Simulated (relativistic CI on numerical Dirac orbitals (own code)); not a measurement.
**Calculated levels, At⁸⁺**

These numbers are calculated, not measured: Dirac-Coulomb-Breit CI, separate exchange-only KLI orbitals for each configuration, model QED, unscaled Slater integrals (own radial code, finite nucleus).

Configuration list (outside the closed core [Kr] 4d10 4f14): 5s2 5p6 5d9, 5s2 5p6 5d8 6s, 5s2 5p6 5d8 5f, 5s2 5p5 5d10, 5s2 5p6 5d8 6p, 5s2 5p6 5d8 5g, 5s2 5p6 5d7 6s 6p, 5s2 5p6 5d7 5f 6s, 5s2 5p6 5d8 6d, 5s2 5p6 5d8 7s, 5s 5p6 5d10, 5s2 5p5 5d9 5f, 5s2 5p6 5d8 7p, 5s2 5p6 5d8 6f, 5s2 5p6 5d7 6s2, 5s2 5p6 5d6 5f 6s2, 5s2 5p6 5d6 6s2 6p, 5s2 5p6 5d6 5g 6s2, 5s2 5p6 5d6 6s2 6d. Double excitations out of closed p, d and f shells are left out; levels of such configurations are missing from the list, as are those of other unlisted configurations, and high levels can miss mixing partners.

The lowest level is 5s2 5p6 5d9 2D_5/2, with 100 % of that term; Hund's rules for 5s2 5p6 5d9 give 2D with J = 5/2, in agreement.

| No. | Configuration | Term | J | E (cm⁻¹) | % | Next component (%) | jj configuration (%) |
| --- | --- | --- | --- | --- | --- | --- | --- |
| 1 | 5s2 5p6 5d9 | 2D | 5/2 | 0 | 100 |  | 5d5/2^5 (100) |
| 2 | 5s2 5p6 5d9 | 2D | 3/2 | 33649 | 100 |  | 5d3/2^3 5d5/2^6 (100) |
| 3 | 5s2 5p6 5d8 6s | 4F | 9/2 | 267268 | 94 | 6 2G | 5d5/2^4 6s (95) |
| 4 | 5s2 5p6 5d8 6s | 4F | 7/2 | 276842 | 47 | 46 2F | 5d5/2^4 6s (91) |
| 5 | 5s2 5p6 5d8 6s | 2D | 5/2 | 283089 | 44 | 43 4P | 5d5/2^4 6s (98) |
| 6 | 5s2 5p6 5d8 6s | 2D | 3/2 | 286245 | 52 | 22 4F | 5d5/2^4 6s (92) |
| 7 | 5s2 5p6 5d8 6s | 4F | 5/2 | 302539 | 75 | 15 2F | 5d3/2^3 5d5/2^5 6s (95) |
| 8 | 5s2 5p6 5d8 6s | 4F | 7/2 | 303200 | 53 | 45 2F | 5d3/2^3 5d5/2^5 6s (93) |
| 9 | 5s2 5p6 5d8 6s | 4P | 1/2 | 305933 | 69 | 25 2S | 5d5/2^4 6s (81) |
| 10 | 5s2 5p6 5d8 6s | 4P | 3/2 | 313812 | 62 | 29 4F | 5d3/2^3 5d5/2^5 6s (91) |
| 11 | 5s2 5p6 5d8 6s | 2F | 5/2 | 315997 | 43 | 39 4P | 5d3/2^3 5d5/2^5 6s (99) |
| 12 | 5s2 5p6 5d8 6s | 2P | 3/2 | 322307 | 51 | 29 4P | 5d3/2^3 5d5/2^5 6s (85) |
| 13 | 5s2 5p6 5d8 6s | 2G | 9/2 | 325272 | 94 | 6 4F | 5d3/2^3 5d5/2^5 6s (95) |
| 14 | 5s2 5p6 5d8 6s | 2G | 7/2 | 326613 | 90 | 9 2F | 5d3/2^3 5d5/2^5 6s (98) |
| 15 | 5s2 5p6 5d8 6s | 2P | 1/2 | 328485 | 81 | 15 4P | 5d3/2^3 5d5/2^5 6s (91) |
| 16 | 5s2 5p6 5d8 6s | 2D | 3/2 | 344628 | 46 | 29 4F | 5d3/2^2 5d5/2^6 6s (82) |
| 17 | 5s2 5p6 5d8 6s | 2F | 5/2 | 346543 | 39 | 39 2D | 5d3/2^2 5d5/2^6 6s (96) |
| 18 | 5s2 5p6 5d8 6s | 2S | 1/2 | 382914 | 71 | 16 4P | 5d3/2^2 5d5/2^6 6s (89) |
| 19 | 5s2 5p6 5d8 6p | 4D° | 7/2 | 387436 | 56 | 20 4F° | 5d5/2^4 6p1/2 (94) |
| 20 | 5s2 5p6 5d8 6p | 2G° | 9/2 | 390565 | 40 | 31 4G° | 5d5/2^4 6p1/2 (95) |
| 21 | 5s2 5p6 5d8 6p | 2D° | 3/2 | 400304 | 34 | 28 2P° | 5d5/2^4 6p1/2 (97) |
| 22 | 5s2 5p6 5d8 6p | 2F° | 5/2 | 401339 | 38 | 25 2D° | 5d5/2^4 6p1/2 (95) |
| 23 | 5s2 5p6 5d8 6p | 4G° | 7/2 | 419918 | 59 | 17 2G° | 5d3/2^3 5d5/2^5 6p1/2 (97) |
| 24 | 5s2 5p6 5d8 6p | 4D° | 5/2 | 420447 | 38 | 35 4F° | 5d3/2^3 5d5/2^5 6p1/2 (95) |
| 25 | 5s2 5p6 5d8 6p | 2P° | 1/2 | 421534 | 47 | 36 4D° | 5d5/2^4 6p1/2 (82) |
| 26 | 5s2 5p6 5d8 6p | 4D° | 3/2 | 430079 | 38 | 22 4P° | 5d3/2^3 5d5/2^5 6p1/2 (92) |
| 27 | 5s2 5p6 5d8 6p | 4G° | 5/2 | 433669 | 25 | 20 2D° | 5d3/2^3 5d5/2^5 6p1/2 (88) |
| 28 | 5s2 5p6 5d8 6p | 4P° | 1/2 | 433851 | 60 | 29 4D° | 5d3/2^3 5d5/2^5 6p1/2 (94) |
| 29 | 5s2 5p6 5d8 6p | 4G° | 11/2 | 440927 | 92 | 7 2H° | 5d5/2^4 6p3/2 (96) |
| 30 | 5s2 5p6 5d8 6p | 2H° | 9/2 | 441205 | 77 | 12 2G° | 5d3/2^3 5d5/2^5 6p1/2 (89) |

Energies count from the lowest computed level; ° marks odd parity. Filled j subshells are mostly left out of the jj labels.

The mean weight of the leading LS term, summed over parents, in these 30 levels is 60 %, and that of the leading jj configuration (from the same eigenvectors) 93 %, so jj coupling describes them better and the LS labels are nominal.

At this charge configurations can still be misplaced by up to about 7 % of their energy. Levels and lines within the n = 5 or 6 shells can be off by up to 10 % or somewhat more, and those that change n by about 2 %, since core polarisation is missing. Levels that differ in their count of f electrons can be misplaced by several ten thousand cm⁻¹, since the correlation energy of f electrons is missing or only estimated; rates across such gaps can be off by orders of magnitude.

LS names give the leading component of a level, which can be under half, so a name can repeat, a term be missing and a line seem to break the LS rules.

Run time: the run behind this took 2.8 s on one thread of Intel Xeon Platinum 8375C (Ice Lake). The host was shared with other jobs.
